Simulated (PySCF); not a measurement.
**Bond curve of AcS**

Set-up: basis Ac ANO-RCC-VDZP, S ANO-RCC-VDZP; spin-free X2C with a Gaussian nucleus; PySCF 2.14. Energies in eV from Ac (6d1 7s2) + S in their ground configurations at the same level. State: doublet, about 0.1 electrons in the 5f shell (Mulliken).

All columns are TPSSh. A positive dipole means Ac(−)S(+).

| R (Å) | E (eV) | μ (D) | Mulliken charge on Ac (basis-dependent) | HOMO (eV) | LUMO (eV) | Mayer bond order | ⟨S²⟩ |
| --- | --- | --- | --- | --- | --- | --- | --- |
| 2.144 | -3.667 | -4.69 | 0.39 | -3.76 | -2.57 | 2.54 | 0.75 |
| 2.244 | -4.603 | -5.50 | 0.42 | -3.87 | -2.66 | 2.46 | 0.75 |
| 2.343 | -5.125 | -6.23 | 0.44 | -3.98 | -2.76 | 2.40 | 0.75 |
| 2.418 | -5.317 | -6.74 | 0.46 | -4.06 | -2.84 | 2.36 | 0.75 |
| 2.493 | -5.379 | -7.22 | 0.48 | -4.14 | -2.93 | 2.33 | 0.75 |
| 2.568 | -5.341 | -7.66 | 0.50 | -4.21 | -3.01 | 2.30 | 0.75 |
| 2.667 | -5.175 | -8.20 | 0.52 | -4.31 | -3.12 | 2.27 | 0.75 |
| 2.792 | -4.842 | -8.80 | 0.54 | -4.41 | -3.24 | 2.23 | 0.75 |
| 2.942 | -4.340 | -9.39 | 0.56 | -4.52 | -3.38 | 2.18 | 0.76 |

A fit through these points gives, at Re = 2.499 Å, μ = -7.25 D and dμ/dR = -6.10 D/Å; the reduced mass is 28.03 u.

Q: How strong is the fundamental in the double-harmonic approximation, I = 42.26·(dμ/dR)²/μred km/mol?

A: I = 42.26·(-6.10)²/28.03 = 56.1 km/mol at TPSSh.

These are scalar-relativistic numbers at best; spin–orbit coupling would shift them, the dissociation energy most. With d or f electrons several states lie close, and the lowest PBE0 determinant need not be the measured ground state.
